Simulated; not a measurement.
Values are calculated unless marked as measured or tabulated.
Coherent X-ray form factor from a spherical all-electron density. Level of theory: non-relativistic Kohn-Sham, LDA (Slater exchange, Perdew-Wang correlation), spin-unpolarised, spherical densities, point nucleus (a radial shooting solver on a logarithmic mesh with Libxc functionals).

| sin(theta)/lambda (1/angstrom) | f0 (electrons) |
|---|---|
| 0.05 | 85.156 |
| 0.1 | 82.787 |
| 0.15 | 79.313 |
| 0.2 | 75.259 |
| 0.25 | 71.089 |
| 0.3 | 67.107 |
| 0.4 | 60.127 |
| 0.5 | 54.269 |
| 0.6 | 49.128 |
| 0.8 | 40.569 |
| 1 | 34.130 |
| 1.25 | 27.954 |
| 1.5 | 22.982 |
| 2 | 16.406 |

The species is in the configuration that NIST lists as its ground one. Which atom or ion scatters so?

Answer. The protactinium ion Pa5+, [Rn]. Extrapolating in s^2 from the first two rows gives f0(0) = 85.9, near the electron count 86; among species with that count, the fall with angle is slower the higher Z, and the table is that of Z = 91; from so few rows the species is fixed only to a neighbour or two.

Cost: the run behind this took 0.12 s of wall time on one thread (processor not recorded).
